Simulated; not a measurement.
Reactions of C3H10BN (`CBC(C)N`).

Isolated molecules relaxed with PBE0-D4/def2-TZVP; ΔE leaves out vibrations. CBS: MP2 limit from def2 TZ/QZ plus the TZ coupled-cluster correction, frozen cores. This one scheme is used for every species, atoms too. DFT in def2-TZVPP. Open shells (•) are unrestricted, without spin–orbit coupling. Spin–orbit coupling would lower the free atoms: a little for B, C. Bonds to Se are less sure, by a few kJ/mol each and by 10 to 20 or more in all where they break to atoms, as the def2 sets lack core-valence functions. Scalar relativity is left out up to krypton. One conformer a species, not always the lowest. Close contacts that the SMILES don't draw, and that count in the energies: Cl···B 2.30 Å in `CBC(C)Cl`.

| reaction | CCSD(T)/CBS(def2) (kcal/mol) |
| --- | --- |
| `CBC(C)N` → B• + 3 C• + 10 H• + N• | 1351.9 |
| `CBC(C)N` + `NCS` → `CBSCN` + `CCN` | -28.1 |
| `CBC(C)N` → `CBN(C)C` | -28.4 |
| `CBC(C)N` + H₂ → `CBCN` + CH₄ | ? |
| `CBC(C)N` + `NC=[Se]` → `CBNC=[Se]` + `CCN` | ? |
| `CBC(C)N` + H₂ → `CCN` + `BC` | -4.1 |
| `CBC(C)N` → `CC(C)BN` | -39.2 |
| `CBC(C)N` + CH₃SH → `CSC(C)N` + `BC` | 5.5 |
| `CBC(C)N` + `CC(=O)O` → `CBOC(C)=O` + `CCN` | -27.5 |
| `CBC(C)N` + HCl → `CBC(C)Cl` + NH₃ | ? |

**Question.** Fill in the missing values. (Best estimate.)

**Answer.** Computed: `CBC(C)N` + H₂ → `CBCN` + CH₄: -15.2 kcal/mol; `CBC(C)N` + `NC=[Se]` → `CBNC=[Se]` + `CCN`: -29.4 kcal/mol; `CBC(C)N` + HCl → `CBC(C)Cl` + NH₃: -7.3 kcal/mol.

Largest T1 diagnostic: 0.017, for `CBNC=[Se]`.

Wall-clock times of runs on species here (2 to 15 atoms): PBE0-D4/def2-TZVPP single point (19 runs), 0.05 to 5.5 s each on 2 to 4 threads; PBE0-D4/def2-TZVP vibrational analysis (15 runs), 0.15 s to 7.5 min each on 2 to 4 threads, plus one NVIDIA H100 GPU for one of the runs. They ran on various AMD EPYC, Arm Neoverse and Intel Xeon processors (where recorded). Some hosts and some GPUs were shared, so the times are rough. The program was a development build.
